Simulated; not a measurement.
Ionisation ladder of thallium, from Tl XLV to Tl LXVI. Each ion is in the ground configuration listed by NIST, and IE = E(next ion) - E(this ion). Method: scalar-relativistic Kohn-Sham, PBEsol, spin-polarised, spherical densities, finite nucleus; open shells are filled with parallel spins first (spin-orbit coupling, left out, can overturn this in heavy ions); Fermi nuclear charge, rms radius 5.4759 fm; computed with a radial shooting solver on a logarithmic mesh with Libxc functionals.

species        configuration  E (hartree)  IE, Delta-SCF (eV)  IE, NIST (eV)       kind  error (eV)
Tl XLV              [Kr] 4d1  -18945.4251              2188.3           2202     theory       -13.7
Tl XLVI                 [Kr]  -18865.0082              2493.2           2447     theory       +46.2
Tl XLVII   [Ar] 3d10 4s2 4p5  -18773.3858              2553.8           2508     theory       +45.8
Tl XLVIII  [Ar] 3d10 4s2 4p4  -18679.5339              2613.6           2574     theory       +39.6
Tl XLIX    [Ar] 3d10 4s2 4p3  -18583.4845              2691.3           2635     theory       +56.3
Tl L       [Ar] 3d10 4s2 4p2  -18484.5794              2753.4           2854     theory      -100.6
Tl LI      [Ar] 3d10 4s2 4p1  -18383.3944              2814.5           2925     theory      -110.5
Tl LII         [Ar] 3d10 4s2  -18279.9642              3109.1           3094     theory       +15.1
Tl LIII        [Ar] 3d10 4s1  -18165.7061              3179.1           3165  semi-emp.       +14.4
Tl LIV             [Ar] 3d10  -18048.8746              5276.5           5234     theory       +42.5
Tl LV               [Ar] 3d9  -17854.9650              5419.5           5371     theory       +48.5
Tl LVI              [Ar] 3d8  -17655.8015              5563.4           5518     theory       +45.4
Tl LVII             [Ar] 3d7  -17451.3492              5708.1           5674     theory       +34.1
Tl LVIII            [Ar] 3d6  -17241.5795              5853.4           5824     theory       +29.4
Tl LIX              [Ar] 3d5  -17026.4728              6041.1           5969     theory       +72.1
Tl LX               [Ar] 3d4  -16804.4667              6192.1           6241     theory       -48.9
Tl LXI              [Ar] 3d3  -16576.9103              6344.1           6392     theory       -47.9
Tl LXII             [Ar] 3d2  -16343.7704              6496.7           6560     theory       -63.3
Tl LXIII            [Ar] 3d1  -16105.0200              6649.9           6714     theory       -64.1
Tl LXIV                 [Ar]  -15860.6418              7305.1           7146     theory      +159.1
Tl LXV          [Ne] 3s2 3p5  -15592.1849              7439.9           7281     theory      +158.9
Tl LXVI         [Ne] 3s2 3p4  -15318.7743              7572.3           7430     theory      +142.3

Reference values: NIST Atomic Spectra Database (exp. = measured, semi-emp. = semi-empirical, theory = theoretical value adopted there). Errors are taken from the NIST values before rounding. The ionisation energy per charge of the ion left behind rises most, in proportion, at Tl LIV ([Ar] 3d10), from 59.984 to 97.714 eV. Open shells are spherical and high-spin; term and fine-structure splittings are not resolved. Spin-orbit splitting is averaged out at the scalar-relativistic level.

Time and hardware: 23 timed runs behind this took 0.14 to 0.24 s of wall time each (median 0.19 s), on one thread (processor not recorded).
